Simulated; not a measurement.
The numbers below are computed, except where a source is named.
All-electron atom: Og I in [Rn] 5f14 6d10 7s1.5 7p6 7d0.5 (fractional occupations, a model configuration). Code: a radial shooting solver on a logarithmic mesh with Libxc functionals. Model: scalar-relativistic Kohn-Sham, LDA (Slater exchange, Perdew-Wang correlation), spin-polarised, spherical densities, point nucleus; open shells are filled with parallel spins first (spin-orbit coupling, left out, can overturn this in heavy ions).

Unscreened Slater integrals over Kohn-Sham orbitals (hartree). They are taken over the spin-up orbitals.

F0(7d,7d): 0.089297
F2(7d,7d): 0.040362
F4(7d,7d): 0.024969
F0(7d,7p): 0.12642
F2(7d,7p): 0.028162
G1(7d,7p): 0.018922
G3(7d,7p): 0.011652
F0(7d,7s): 0.12833
G2(7d,7s): 0.0028753
F0(7d,6d): 0.12912
F2(7d,6d): 0.010441
F4(7d,6d): 0.0030974
G0(7d,6d): 0.0011608
G2(7d,6d): 0.0015213
G4(7d,6d): 0.0012836
F0(7p,7p): 0.34768
F2(7p,7p): 0.18947
F0(7p,7s): 0.40163
G1(7p,7s): 0.18576
F0(7p,6d): 0.42389
F2(7p,6d): 0.14807
G1(7p,6d): 0.056675
G3(7p,6d): 0.048174
F0(7s,7s): 0.51257
F0(7s,6d): 0.57464
G2(7s,6d): 0.19393
F0(6d,6d): 0.69439
F2(6d,6d): 0.37548
F4(6d,6d): 0.25601

Derived for the open shells (J is the average intra-shell exchange parameter used in DFT+U). 7d: Racah B = F2/49 - 5 F4/441 = 0.0005406 hartree, C = 35 F4/441 = 0.001982 hartree, C/B = 3.67, F4/F2 = 0.619, J = (F2 + F4)/14 = 0.004666 hartree.

Run time: the calculation behind this took 0.48 s (wall time) on one thread (processor not recorded).
